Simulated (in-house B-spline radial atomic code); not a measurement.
The outermost shell (largest non-relativistic mean radius) with and without relativity; Dirac values are averaged over j. Computed with a B-spline radial code for spherical atoms: non-relativistic Hartree-Fock and Dirac-Hartree-Fock, averages of the configuration (point nuclei without relativity, finite nuclei with it).

For ions that NIST doesn't list, the configuration is carried over from the isoelectronic series.

```
 ion      configuration  outermost shell  radius non-relativistic (bohr)  radius Dirac (bohr)  radius change (%)  level non-relativistic (eV)  level Dirac (eV)  spin-orbit splitting (eV)
Bk2+           [Rn] 5f9               6p                          1.7977               1.6638            -7.4485                      -40.034           -44.939                      13.52
Cf2+          [Rn] 5f10               6p                          1.7737               1.6361            -7.7598                      -40.564           -45.819                      14.44
Es2+          [Rn] 5f11               6p                          1.7511               1.6098            -8.0697                      -41.071           -46.686                     15.402
Fm2+          [Rn] 5f12               6p                          1.7297               1.5847            -8.3794                      -41.557           -47.543                     16.411
Md2+          [Rn] 5f13                ?                               ?                    ?                  ?                            ?                 ?                          ?
No2+          [Rn] 5f14               6p                          1.6898               1.5377             -9.001                      -42.476           -49.247                     18.584
Lr2+      [Rn] 5f14 7s1               7s                          3.6824               3.1129            -15.464                      -17.387           -20.698                          -
Rf2+      [Rn] 5f14 7s2               7s                          3.4417               2.9284            -14.913                      -18.883           -22.363                          -
Db2+  [Rn] 5f14 6d2 7s1               7s                          3.4531               2.8519            -17.409                      -18.683           -23.197                          -
Sg2+  [Rn] 5f14 6d3 7s1               7s                          3.3598               2.7435            -18.341                      -19.252           -24.379                          -
Bh2+  [Rn] 5f14 6d4 7s1               7s                          3.2766               2.6455            -19.261                      -19.782           -25.539                          -
Hs2+  [Rn] 5f14 6d5 7s1                ?                               ?                    ?                  ?                            ?                 ?                          ?
Mt2+  [Rn] 5f14 6d5 7s2                ?                               ?                    ?                  ?                            ?                 ?                          ?
Ds2+  [Rn] 5f14 6d6 7s2               7s                          2.9752                2.368            -20.408                      -22.159           -29.425                          -
```

(1) Fill in the row of Md2+.

(2) Fill in the row of Hs2+.

(3) Fill in the row of Mt2+.

Answers

(1) outermost shell: 6p; radius non-relativistic (bohr): 1.7093; radius Dirac (bohr): 1.5607; radius change (%): -8.6896; level non-relativistic (eV): -42.025; level Dirac (eV): -48.396; spin-orbit splitting (eV): 17.47.

(2) outermost shell: 7s; radius non-relativistic (bohr): 3.2016; radius Dirac (bohr): 2.5556; radius change (%): -20.175; level non-relativistic (eV): -20.279; level Dirac (eV): -26.69.

(3) outermost shell: 7s; radius non-relativistic (bohr): 3.0358; radius Dirac (bohr): 2.4432; radius change (%): -19.52; level non-relativistic (eV): -21.685; level Dirac (eV): -28.263.

Run times: 28 timed runs behind this took 0.11 to 3.3 s of wall time each (median 0.99 s), on one thread (processor not recorded).
